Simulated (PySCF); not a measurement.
C2H2Cl2, charge +1, doublet, geometry from GFN2-xTB (a state made from the parent by changing its charge; the spin is typed, not shown lowest); PySCF with R2SCAN/3-21G.

Starting point, a job that works:

Here is a job for PySCF.
```python
from pyscf import gto, scf, dft

mol = gto.Mole()
mol.atom = '''
    Cl    2.07534641    0.35490021    0.01824010
    C     0.58309707   -0.36698332   -0.00102571
    C    -0.58309707    0.36698332    0.00102571
    Cl   -2.07534641   -0.35490021   -0.01824010
    H     0.55808438   -1.45509337   -0.01552916
    H    -0.55808438    1.45509337    0.01552916
'''
mol.basis = '3-21g'
mol.charge = 1
mol.spin = 1
mol.verbose = 3
mol.build()

mf = dft.UKS(mol)
mf.xc = 'r2scan'
mf.kernel()
```

It converges to -992.39319 Eh.

Edit:
```diff
 mol.charge = 1
-mol.spin = 1
+mol.spin = 2
 mol.build()
```

What happens when this is run?

spin was given the multiplicity 2S+1, but PySCF reads 2S. The run stops with an error: `RuntimeError: Electron number 47 and spin 2 are not consistent`.

Edit:
```diff
-mf = dft.UKS(mol)
+mf = dft.RKS(mol)
 mf.xc = 'r2scan'
```

What does the program do after this edit?

A restricted method was typed for an open shell. The run ends without an error, but with the result of another method (restricted open-shell): -992.39279 Eh against -992.39319 Eh for the correct input (0.249 kcal/mol).

Edit:
```diff
 mol.spin = 1
+mol.max_memory = 4
 mol.build()
```

What happens when this is run?

max_memory was typed in GB, but PySCF reads MB. The program accepts it and gives the same energy as the correct input, -992.39319 Eh, so here the slip does no harm.

Edit:
```diff
 mol.atom = '''
-    Cl    2.07534641    0.35490021    0.01824010
-    C     0.58309707   -0.36698332   -0.00102571
-    C    -0.58309707    0.36698332    0.00102571
-    Cl   -2.07534641   -0.35490021   -0.01824010
-    H     0.55808438   -1.45509337   -0.01552916
-    H    -0.55808438    1.45509337    0.01552916
+Cl    3.92183633    0.67066420    0.03446879
+C     1.10189377   -0.69349797   -0.00193831
+C    -1.10189377    0.69349797    0.00193831
+Cl   -3.92183633   -0.67066420   -0.03446879
+H     1.05462663   -2.74972796   -0.02934586
+H    -1.05462663    2.74972796    0.02934586
 '''
```

What does the program do after this edit?

Coordinates in bohr were typed where the program reads ångström. The run doesn't converge: `SCF not converged.`.

Edit:
```diff
 mol.charge = 1
-mol.spin = 1
+mol.spin = 3
 mol.build()
```

What does the program do after this edit?

The spin was typed as 3, another state of the same parity. The run ends without an error, but with the wrong result: -992.19245 Eh against -992.39319 Eh for the correct input (126.0 kcal/mol). Signs: electrons (alpha, beta) 25, 22 in place of 24, 23; <S^2> 3.76 in place of 0.75.
